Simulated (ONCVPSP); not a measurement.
# PBE ONCV dataset for Np (Z = 93), scalar-relativistic all-electron reference.

ONCVPSP 4.0.1 input, shortened (lines: element, Z, core and valence counts, functional; n l f; lmax; l rc ep ncon nbas qcut; lloc lpopt rc5 dvloc0; l nproj debl; icmod fcfact rcfact), PBE, scalar-relativistic:

```
  Np 93.00   14    5        4      upf
    1    0    2.00
    2    0    2.00
    2    1    6.00
    3    0    2.00
    3    1    6.00
    3    2   10.00
    4    0    2.00
    4    1    6.00
    4    2   10.00
    4    3   14.00
    5    0    2.00
    5    1    6.00
    5    2   10.00
    6    0    2.00
    5    3    4.00
    6    1    6.00
    6    2    1.00
    7    0    1.00
    7    1    1.00
    3
    0    2.95    0.00    4    8    1.10
    1    3.45    0.00    4    7    4.30
    2    4.00    0.00    5   10    4.40
    3    1.70    0.00    3    8   11.90
    4    5    1.50    3.00
    0    2    1.80
    1    2    1.80
    2    2    0.90
    3    2    2.70
    3    5.00    1.00
```

Question: Estimate the cutoffs (Ha) at which the residual kinetic energy of the hardest occupied pseudo-wave falls to 1 and 0.1 mHa per electron.

Answer: 45 Ha and 52 Ha.

Question: Does the potential have ghost states?

Answer: Ghosts flagged at negative energy: s at -76.1 eV; GHOST(+) flagged for s at 55.6 eV. A true bound ghost makes a file unfit for plane-wave use.

Question: Which valence shell sets the plane-wave cutoff?

Answer: 5f: 45 Ha for 1 mHa per electron, against 7 Ha for 7s.

Question: Tests: 5f4 6p6 6d1 7s2 7p0; 5f4 6p6 6d1 7s1 7p0; 5f4 6p6 6d1 7s0 7p0; 5f4 6p6 6d0 7s0 7p0. Which has the largest error in its energy relative to the reference configuration, and how large is it?

Answer: 5f4 6p6 6d0 7s0 7p0, with +24 meV (all-electron minus pseudo) on +34.14 eV.

The ONCVPSP run behind this needed 14 s on one thread (processor not recorded).
